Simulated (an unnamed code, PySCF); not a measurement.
Complex: ammonia borane (SMILES [BH3-][NH3+]) (first 8 atoms) with C2H4 (SMILES C=C); geometry from B3LYP-D3(BJ)/def2-TZVP.
(charge 0, multiplicity 1):
```xyz
14

B     -0.929     0.290     0.298
N      0.632    -0.167     0.570
H     -1.044     1.366     0.839
H     -1.607    -0.574     0.808
H     -1.049     0.344    -0.903
H      1.284     0.504     0.174
H      0.826    -1.072     0.153
H      0.812    -0.233     1.572
C      0.286     0.606     3.881
C     -0.108    -0.662     3.866
H      1.117     0.937     4.493
H     -0.222     1.357     3.287
H     -0.949    -0.980     3.260
H      0.384    -1.418     4.466
```

Counterpoise-corrected where a basis set is named; no monomer relaxation. Rows marked so take none.

Cores are frozen in the correlated methods. Rows in 6-31G* carry no dispersion term and start afresh at each structure (6-31G* with six Cartesian d functions).

Programs: the unnamed code with Gaussian orbitals; PySCF for 6-31G* rows, the dispersion terms.

```tsv
level	interaction energy (kcal/mol)
HF/aug-cc-pVTZ	-1.08
revPBE/def2-TZVPPD	-1.34
BHLYP-D4/def2-TZVPPD	-4.64
M06-2X/6-31G* (no counterpoise)	-5.96
CAM-B3LYP/def2-TZVPPD	-3.08
wB97X-V/def2-TZVPPD	-4.44
wB97M-V/def2-TZVPPD	-4.51
B2PLYP/def2-TZVPPD	-3.09
SCS-MP2/aug-cc-pVTZ	[?]
```

Some entries are withheld; supply them.


- SCS-MP2/aug-cc-pVTZ, interaction energy (kcal/mol): -3.62
